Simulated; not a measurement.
Species: Nd18+. Configuration: [Kr] 4d4 5p2 (not the ground configuration). Method: scalar-relativistic Kohn-Sham, RPBE, spin-polarised, spherical densities, finite nucleus; open shells are filled with parallel spins first (spin-orbit coupling, left out, can overturn this in heavy ions); Fermi nuclear charge, rms radius 4.9123 fm; computed with a radial shooting solver on a logarithmic mesh with Libxc functionals.

Unscreened Slater integrals over Kohn-Sham orbitals (cm^-1). They are taken over the spin-up orbitals. Empty in this configuration: 4f.

| integral | value |
|---|---|
| F0(5p,5p) | 173910 |
| F2(5p,5p) | 93341 |
| F0(5p,4d) | 209430 |
| F2(5p,4d) | 74637 |
| G1(5p,4d) | 21276 |
| G3(5p,4d) | 21946 |
| F0(5p,4p) | 210940 |
| F2(5p,4p) | 72918 |
| G0(5p,4p) | 15605 |
| G2(5p,4p) | 20714 |
| F0(5p,4s) | 212390 |
| G1(5p,4s) | 20327 |
| F0(5p,4f) | 208700 |
| F2(5p,4f) | 75114 |
| G2(5p,4f) | 24203 |
| G4(5p,4f) | 22642 |
| F0(4d,4d) | 318020 |
| F2(4d,4d) | 163460 |
| F4(4d,4d) | 110890 |
| F0(4d,4p) | 323370 |
| F2(4d,4p) | 167450 |
| G1(4d,4p) | 211160 |
| G3(4d,4p) | 134130 |
| F0(4d,4s) | 329060 |
| G2(4d,4s) | 165840 |
| F0(4d,4f) | 315390 |
| F2(4d,4f) | 160470 |
| F4(4d,4f) | 105250 |
| G1(4d,4f) | 179320 |
| G3(4d,4f) | 119440 |
| G5(4d,4f) | 86560 |
| F0(4p,4p) | 329560 |
| F2(4p,4p) | 173500 |
| F0(4p,4s) | 335540 |
| G1(4p,4s) | 228700 |
| F0(4p,4f) | 321240 |
| F2(4p,4f) | 166040 |
| G2(4p,4f) | 143190 |
| G4(4p,4f) | 102170 |
| F0(4s,4s) | 342020 |
| F0(4s,4f) | 327340 |
| G3(4s,4f) | 122520 |
| F0(4f,4f) | 316690 |
| F2(4f,4f) | 166690 |
| F4(4f,4f) | 108540 |
| F6(4f,4f) | 79336 |

Derived for the open shells (J is the average intra-shell exchange parameter used in DFT+U). 4d: Racah B = F2/49 - 5 F4/441 = 2079 cm^-1, C = 35 F4/441 = 8801 cm^-1, C/B = 4.23, F4/F2 = 0.678, J = (F2 + F4)/14 = 19600 cm^-1. 5p: J = F2/5 = 18670 cm^-1.

Timing: the run behind this took 0.27 s (wall time) on one thread (processor not recorded).
